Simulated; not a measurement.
The curium ion Cm5+, 91 electrons, occupied as [Rn] 5f5.

Calculated with a radial shooting solver on a logarithmic mesh with Libxc functionals: scalar-relativistic Kohn-Sham, LDA (Slater exchange, Perdew-Wang correlation), spin-unpolarised, spherical densities, finite nucleus; Fermi nuclear charge, rms radius 5.8153 fm.

Energy parts (hartree):
part                       energy
total                 -31179.1893
kinetic                37297.5266
electron-nucleus      -79310.7676
Hartree                11326.5286
exchange-correlation    -492.4770

Orbitals (lengths in bohr, moments of r in powers of bohr):
| orbital | occ. | eigenvalue (hartree) | <r> | <r^2> | <r^4> |
|---|---|---|---|---|---|
| 1s | 2 | -4728.488 | 0.01281 | 0.0002320 | 1.561e-07 |
| 2s | 2 | -900.8607 | 0.05374 | 0.003445 | 0.00002091 |
| 2p | 6 | -737.9977 | 0.05066 | 0.003150 | 0.00001986 |
| 3s | 2 | -232.3482 | 0.1388 | 0.02208 | 0.0007358 |
| 3p | 6 | -187.5815 | 0.1439 | 0.02406 | 0.0009054 |
| 3d | 10 | -151.0882 | 0.1312 | 0.02010 | 0.0007027 |
| 4s | 2 | -62.38210 | 0.2991 | 0.1009 | 0.01454 |
| 4p | 6 | -47.77295 | 0.3239 | 0.1191 | 0.02061 |
| 4d | 10 | -33.90673 | 0.3352 | 0.1292 | 0.02553 |
| 4f | 14 | -19.52638 | 0.3274 | 0.1249 | 0.02734 |
| 5s | 2 | -15.93461 | 0.6123 | 0.4189 | 0.2450 |
| 5p | 6 | -11.28754 | 0.6903 | 0.5346 | 0.4058 |
| 5d | 10 | -6.61860 | 0.7985 | 0.7228 | 0.7790 |
| 6s | 2 | -4.07575 | 1.301 | 1.885 | 4.977 |
| 6p | 6 | -2.86738 | 1.558 | 2.705 | 10.38 |
| 5f | 5 | -2.31990 | 1.104 | 1.434 | 3.643 |

The highest occupied level is 5f at -63.128 eV. The electron density at the nucleus is 9.607e+06 e/bohr^3 (large components only).

The calculation behind this needed 0.13 s (wall time) on one thread (processor not recorded).
